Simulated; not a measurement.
Values are calculated unless marked as measured or tabulated.
Ho2+, configuration [Xe] 4f11. Level of theory: scalar-relativistic Kohn-Sham, MS2 meta-GGA, spin-unpolarised, spherical densities, finite nucleus; meta-GGA in the generalised Kohn-Sham scheme; Fermi nuclear charge, rms radius 5.2022 fm (a radial shooting solver on a logarithmic mesh with Libxc functionals).

Normalised radial functions P(r) = r R(r), r in bohr:

| r | 4p | 4f | 5d |
|---|---|---|---|
| 0.002176 | 0.0115 | 0.0000 | 0.0000 |
| 0.003434 | 0.0248 | 0.0000 | 0.0001 |
| 0.005418 | 0.0529 | 0.0000 | 0.0002 |
| 0.00848 | 0.1084 | 0.0000 | 0.0008 |
| 0.01338 | 0.2131 | 0.0001 | 0.0028 |
| 0.02111 | 0.3798 | 0.0006 | 0.0088 |
| 0.0333 | 0.5672 | 0.0031 | 0.0257 |
| 0.05255 | 0.5901 | 0.0142 | 0.0651 |
| 0.0829 | 0.1453 | 0.0565 | 0.1312 |
| 0.1308 | -0.6780 | 0.1869 | 0.1774 |
| 0.2064 | -0.7498 | 0.4774 | 0.0820 |
| 0.3256 | 0.6546 | 0.8812 | -0.1723 |
| 0.5137 | 1.5740 | 1.1026 | -0.2553 |
| 0.8105 | 0.8225 | 0.9282 | 0.0858 |
| 1.269 | 0.1374 | 0.5708 | 0.5249 |
| 2.002 | 0.0052 | 0.2629 | 0.6773 |
| 3.158 | 0.0000 | 0.0858 | 0.4784 |
| 4.982 | 0.0000 | 0.0156 | 0.1706 |
| 7.861 | 0.0000 | 0.0010 | 0.0215 |

4p: eigenvalue -319.77 eV, 2 radial nodes at r = 0.0903, 0.272 bohr, <r> = 0.550 bohr, 90 % of the charge inside 0.799 bohr. 4f: eigenvalue -17.179 eV, 0 radial nodes, <r> = 0.843 bohr, 90 % of the charge inside 1.48 bohr. 5d (empty): eigenvalue -13.380 eV, 2 radial nodes at r = 0.243, 0.745 bohr, <r> = 2.43 bohr, 90 % of the charge inside 3.79 bohr.

Timing: the calculation behind this took 0.14 s of wall time on one thread (processor not recorded).
